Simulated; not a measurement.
Values are calculated unless marked as measured or tabulated.
Bk49+, 48 electrons, occupied as [Kr] 4d10 4f2.

Code: a radial shooting solver on a logarithmic mesh with Libxc functionals. Model: non-relativistic Kohn-Sham, LB94 model potential, spin-polarised, spherical densities, point nucleus; open shells are filled with parallel spins first (spin-orbit coupling, left out, can overturn this in heavy ions); relativity is left out, which matters for an element this heavy.

Energy parts (eV):
| part | energy |
|---|---|
| kinetic | 749140.55 |
| electron-nucleus | -1657966.95 |
| Hartree | 170543.65 |
(The LB94 potential has no energy functional, so no total or exchange-correlation energy is given.)

Orbitals (lengths in bohr, moments of r in powers of bohr; r(max) is where P^2 peaks):
\begin{tabular}{lrrrrr}
orbital & occ. & eigenvalue (eV) & <1/r> & r(max) & <r> \\ \hline
1s down & 1 & -114681.7 & 96.48 & 0.01035 & 0.01557 \\
1s up & 1 & -114681.7 & 96.48 & 0.01035 & 0.01557 \\
2s down & 1 & -22023.57 & 22.93 & 0.05588 & 0.06503 \\
2s up & 1 & -22023.36 & 22.93 & 0.05588 & 0.06503 \\
2p down & 3 & -21426.07 & 23.00 & 0.04321 & 0.05478 \\
2p up & 3 & -21425.92 & 23.00 & 0.04321 & 0.05478 \\
3s up & 1 & -7321.032 & 9.170 & 0.1499 & 0.1597 \\
3s down & 1 & -7319.690 & 9.174 & 0.1499 & 0.1596 \\
3p up & 3 & -7030.586 & 9.136 & 0.1403 & 0.1511 \\
3p down & 3 & -7029.553 & 9.139 & 0.1403 & 0.1511 \\
3d up & 5 & -6488.760 & 9.070 & 0.1091 & 0.1307 \\
3d down & 5 & -6488.363 & 9.073 & 0.1090 & 0.1306 \\
4s up & 1 & -3315.764 & 4.488 & 0.3134 & 0.3194 \\
4s down & 1 & -3311.132 & 4.483 & 0.3134 & 0.3196 \\
4p up & 3 & -3179.389 & 4.440 & 0.3081 & 0.3151 \\
4p down & 3 & -3174.650 & 4.435 & 0.3082 & 0.3153 \\
4d up & 5 & -2931.189 & 4.347 & 0.2915 & 0.3030 \\
4d down & 5 & -2926.241 & 4.343 & 0.2915 & 0.3032 \\
4f up & 2 & -2613.822 & 4.196 & 0.2349 & 0.2742 \\
4f down & 0 & -2609.122 & 4.197 & 0.2346 & 0.2742 \\
5s up & 0 & -1903.298 & 2.620 & 0.5609 & 0.5453 \\
5s down & 0 & -1901.503 & 2.617 & 0.5613 & 0.5456 \\
5p up & 0 & -1836.868 & 2.586 & 0.5624 & 0.5465 \\
5p down & 0 & -1835.092 & 2.584 & 0.5628 & 0.5469 \\
\end{tabular}

The highest occupied level is 4f up at -2613.8 eV. The spin density at the nucleus is -0.357 e/bohr^3 (1s 0.021, 2s 0.405, 3s -7.129, 4s 6.346). The density falls to 0.001 e/bohr^3 at r = 0.88 bohr. Summed over all electrons, <r^2> = 2.567 bohr^2, which gives a Langevin (diamagnetic) susceptibility term of -2.03 x 10^-6 cm^3/mol. The electron density at the nucleus is 6.599e+05 e/bohr^3.

Run time: the run behind this took 0.21 s of wall time on one thread (processor not recorded).
